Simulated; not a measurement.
trans-Cr(acnac)2 (C₁₀H₁₆CrN₂O₂). The state is a quintet with charge 0. Geometry PBE-D4/def2-SVP, basis def2-TZVP.

Cartesian coordinates in Å:
```
Cr -0.0008 -0.0001 0.0008
O -0.1266 1.8923 -0.4756
C 0.3808 2.9179 0.1265
C 0.0809 4.2489 -0.5250
C 1.1581 2.8665 1.2960
C 1.5027 1.6731 1.9928
C 2.3494 1.7826 3.2431
N 1.1098 0.4712 1.5889
H 0.5262 5.1036 0.0167
H 0.4581 4.2441 -1.5690
H -1.0181 4.3913 -0.5886
H 1.5282 3.8163 1.7045
H 2.6208 2.8286 3.4765
H 3.2862 1.1974 3.1289
H 1.8072 1.3613 4.1158
H 1.4336 -0.2979 2.1903
O 0.1246 -1.8925 0.4772
C -0.3837 -2.9179 -0.1247
C -0.0847 -4.2490 0.5270
C -1.1607 -2.8661 -1.2944
C -1.5039 -1.6727 -1.9919
C -2.3444 -1.7826 -3.2463
N -1.1106 -0.4711 -1.5878
H -0.5349 -5.1030 -0.0117
H 1.0142 -4.3945 0.5854
H -0.4568 -4.2420 1.5728
H -1.5317 -3.8158 -1.7025
H -2.6479 -2.8242 -3.4587
H -1.7809 -1.4002 -4.1236
H -3.2616 -1.1638 -3.1541
H -1.4337 0.2983 -2.1892
```

| run | HOMO (eV) | LUMO (eV) |
| --- | --- | --- |
| A | -6.24 | -0.24 |
| B | -3.45 | -2.36 |
| C | -4.71 | -1.54 |
| D | -4.34 | -1.66 |
| E | -3.74 | -2.04 |
| F | -5.00 | -1.28 |

B3LYP takes the VWN-RPA correlation. Single mean-field runs in def2-TZVP are fitted with def2-universal-jkfit.

HOMO and LUMO are taken over both spins.

The runs used B3LYP, CAM-B3LYP, PBE, PBE0, r2SCAN, r2SCANh. Estimate which is which.

A CAM-B3LYP (range-separated); B PBE (0 % exact exchange); C B3LYP (20 % exact exchange); D r2SCANh (10 % exact exchange); E r2SCAN (0 % exact exchange); F PBE0 (25 % exact exchange). Exact exchange lowers occupied and raises empty levels; among semilocal functionals meta-GGAs tend to open the gap a little, and such runs are hard to tell apart. The gap grows from 1.09 eV (PBE) to 6.00 eV (CAM-B3LYP).

Cost: 6 timed runs behind this (inputs of 31 atoms) needed 4.5 to 7.5 s of wall time each (median 5.5 s), on one NVIDIA H100 GPU, with 2 threads of AMD EPYC 7R13. For example: PBE-D4/def2-TZVP single point, 4.9 s. Launch command: `dft run in.yaml --threads 2 --pin off --events-out ev --progress --plain --max-ram 22528MiB --backend cuda --devices 0, --max-vram 18GiB`. The hosts and some GPUs were shared, and the program was a development build.
